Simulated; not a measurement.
Consider the substitution at a C–O bond: `C[O][Mo]([OH])([F])([F])([F])[F]` + `OB[SiH3]` → `COB[SiH3]` + `[OH][Mo]([OH])([F])([F])([F])[F]`.

Isolated molecules relaxed with PBE0-D4/def2-TZVP; ΔE leaves out vibrations. CBS: MP2 limit from def2 TZ/QZ plus the TZ coupled-cluster correction, frozen cores. Functionals use def2-TZVPP. HSE06 is defined as in plane-wave codes. def2 core potentials past Kr. For Mo outer-core shells are correlated without core-valence functions, which leaves a few kJ/mol of doubt a bond. One conformer a species, not always the lowest.

Question: Is it downhill or uphill in electronic energy at CCSD(T)/CBS, and by how much? (An estimate is asked.)

Answer: The calculation gave: Uphill: ΔE = +8.4 kcal/mol.

Question: What do these levels give: revPBE-D4, PBE0-D4, r2SCANh-D4, revPBE, HSE06, SCS-MP2/def2-TZVPP? (An estimate is asked.)

Answer: The calculation gave: revPBE-D4 7.2, PBE0-D4 7.3, r2SCANh-D4 7.4, revPBE 6.9, HSE06 7.1, SCS-MP2/def2-TZVPP 9.8 kcal/mol.

Largest T1 diagnostic among the species: 0.025, so the coupled-cluster value is less sure than usual.

Leaving LDA and LC-ωPBE aside and taking each functional with its dispersion term where it has one, the values, not all of them listed here, spread over 1.8 kcal/mol, from ωB97M-V to PBE-QIDH. In def2-TZVPP, CCSD(T) changes the Hartree–Fock value by +2.2 kcal/mol (the triples alone add +0.6 kcal/mol) and MP2 changes it by +4.1 kcal/mol.

Wall-clock times of runs on species here: PBE0-D4/def2-TZVP vibrational analysis (4 runs), 57 s to 3.5 min each. They ran on 2 to 4 threads of various AMD EPYC, Arm Neoverse and Intel Xeon processors (where recorded), plus one NVIDIA H100 GPU for 2 of the runs. Some shared hosts and GPUs; development build.
